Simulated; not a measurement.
Reactions of `C=CC(N)[SeH]`.

Isolated molecules relaxed with PBE0-D4/def2-TZVP; ΔE leaves out vibrations. CCSD(T)/CBS adds triple-zeta CCSD(T) − MP2 to the extrapolated MP2 energy (def2 sets, frozen cores). This one scheme is used for every species, atoms too. Functionals use def2-TZVPP. No spin–orbit coupling; open shells (•) take unrestricted orbitals. Spin–orbit coupling would lower the free atoms: a little for C; clearly for Se. def2 core potentials past Kr. Bonds to I, Se are less sure, by a few kJ/mol each and by 10 to 20 or more in all where they break to atoms, as the def2 sets lack core-valence functions. Scalar relativity is left out up to krypton. One conformer a species, not always the lowest.

```
                                                          reaction  MP2/CBS(def2) (kJ/mol)  ωB97X-V (kJ/mol)  HF/CBS(def2) (kJ/mol)  CCSD/CBS(def2) (kJ/mol)  CCSD(T)/CBS(def2) (kJ/mol)
                 `C=CC(N)[SeH]` + `C=CI` → `C=CC(=C)I` + `NC[SeH]`                     -15                -8                     -6                       -9                         -11
`C=CC(N)[SeH]` + `N[SiH2][SiH3]` → `N[SiH]([SiH3])[SeH]` + `C=CCN`                    -100               -99                   -108                     -103                        -100
           `C=CC(N)[SeH]` + `[SiH3]Cl` → `Cl[SiH2][SeH]` + `C=CCN`                     -87               -87                    -97                      -91                         -88
                    `C=CC(N)[SeH]` + H–F → `NC(F)[SeH]` + ethylene                      61                27                     16                       45                          47
        `C=CC(N)[SeH]` + `B1[SiH2]S1` → `[SeH][SiH]1BS1` + `C=CCN`                     -96               -94                   -103                      -97                         -95
             `C=CC(N)[SeH]` + `CC(C)=N` → `CC(=N)C[SeH]` + `C=CCN`                      22                18                     13                       17                          19
                   `C=CC(N)[SeH]` + `BC=C` → `C=CB[SeH]` + `C=CCN`                    -118              -118                   -120                     -121                        -121
                              `C=CC(N)[SeH]` + H₂ → `C=CCN` + H₂Se                     -34               -52                    -83                      -54                         -46
                           `C=CC(N)[SeH]` → 3 C• + 7 H• + N• + Se•                    4532              4475                   3150                     4396                        4472
                 `C=CC(N)[SeH]` + `B1CO1` → `[SeH]C1BO1` + `C=CCN`                      13                 8                      5                       10                          10
```

Largest T1 diagnostic: 0.017, for `B1[SiH2]S1`.

Wall-clock times of runs on species here (2 to 12 atoms): PBE0-D4/def2-TZVPP single point (22 runs), 0.05 to 7.5 s each on 2 to 4 threads; wB97X-V/def2-TZVPP single point (22 runs), 0.15 to 17 s each on 2 to 4 threads; PBE0-D4/def2-TZVP relaxation (22 runs), 0.15 to 42 s each on 2 to 4 threads; CCSD(T)/def2-TZVPP single point (22 runs), 0.1 s to 5.8 min each on 2 to 4 threads, plus one NVIDIA H100 GPU for one of the runs; PBE0-D4/def2-TZVP vibrational analysis (19 runs), 0.15 s to 4.8 min each on 2 to 4 threads. They ran on various AMD EPYC, Arm Neoverse and Intel Xeon processors (where recorded). Some hosts and some GPUs were shared, and the program was a development build.
